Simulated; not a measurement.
```yaml
crystal:
  periodic: [false, false, false]
  atoms:
    - {symbol: Al, position_ang: [-0.192973, 1.596966, 0.572954]}
    - {symbol: C, position_ang: [0.854132, 0.072818, 0.334445]}
    - {symbol: Al, position_ang: [-1.056821, -0.826100, 0.430196]}
    - {symbol: Si, position_ang: [0.552007, -0.914086, -1.240077]}
    - {symbol: H, position_ang: [-1.704328, 0.855600, 0.262313]}
    - {symbol: H, position_ang: [-0.298701, 3.079131, 1.084957]}
    - {symbol: H, position_ang: [1.803795, -0.019902, 0.859190]}
    - {symbol: H, position_ang: [-1.949574, -1.537929, 1.521456]}
    - {symbol: H, position_ang: [0.682329, -0.216371, -2.549464]}
    - {symbol: H, position_ang: [1.393235, -2.141228, -1.272971]}
basis:
  gaussian: {orbitals: def2-TZVP, point_charges: [{charge: 1.00, position_ang: [6.582, -0.768, -0.745]}]}
magnetization: {spin_polarized: true, initial_magnetization: 4}
hamiltonian: {xc: {name: CAM-B3LYP}}
```

```sh
$ dft run in.yaml --threads 2 --pin off --events-out ev --progress --plain --max-ram 4352MiB
```

Output, abridged:

```
Functional definition: CAM-B3LYP
1223 factors; their error is unknown
372 factors; integrals over basis functions are off by at most 1.7e-5 eV
mean field evaluation 1: about -22183.2925 eV, gradient 4.7e1 eV
mean field evaluation 2: about -22139.1691 eV, gradient 8.4e1 eV
mean field evaluation 4: about -22196.1050 eV, gradient 8.4e0 eV
mean field evaluation 8: about -22197.4855 eV, gradient 6.2e-1 eV
mean field evaluation 16: about -22197.5760 eV, gradient 5.4e-2 eV
mean field evaluation 32: about -22197.5778 eV, gradient 5.6e-4 eV
mean field -22197.57777507 eV, -815.7459371752 hartree, gradient 1.2e-5 eV, S^2 6.012510; 6 other end points of the search recorded, 0 dependent functions left out
reference -22197.57792528 eV, -815.7459426952 hartree; 28, 24 occupied and 150, 154 virtual orbitals, 1223 factors
Total energy: -22197.57792528 eV, -815.7459426952 hartree
```

**Question.** Something in this input is off. What?

**Answer.** The spin is set far too high for this molecule. The calculation finished and met its thresholds. The result belongs to that input, not to the molecule as meant.
